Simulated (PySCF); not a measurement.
Correlation energy of Zn³⁺ (zinc, charge +3)

[Ar] 3d9, 2D determinant. Calculation: PySCF 2.14, in aug-cc-pwCVTZ-DK (10s9p7d4f3g, 127 functions); scalar relativity by spin-free X2C-1e. Frozen: [Ar]; 9 electrons correlated.

| level | correlation energy (mhartree) |
| --- | --- |
| CCSD | -336.27 |
| (T) | -6.33 |
| CCSD(T) | -342.60 |

Diagnostics: T1 = 0.0037, D1 = 0.0055, largest double amplitude 0.012.

Cost of the coupled-cluster step: 69 s of wall time on 2 threads of Neoverse-V2 (shared host), for 9 correlated electrons.
